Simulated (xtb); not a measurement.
F$_{2}$Sr, singlet, from a rough starting geometry (GFN-xTB shapes and energies of metal compounds can be far from the true ones).

The xtb input:
```
$ xtb mol.xyz --gfn 2 --opt vtight --json

# file mol.xyz
3

Sr    -0.06381758    -0.05659956    -0.00043800
F     -0.24895112     1.52893654    -1.34890071
F      0.22540303    -1.57368832     1.32096274
```

Task: What does this run give for the total energy at the end of the optimisation, HOMO-LUMO gap, dipole moment?

Result: 
```yaml
total_energy_at_the_end_of_the_optimisation: -20.089233 Ry
HOMO-LUMO gap: 1.82 eV
dipole_moment: 6.84 D
```
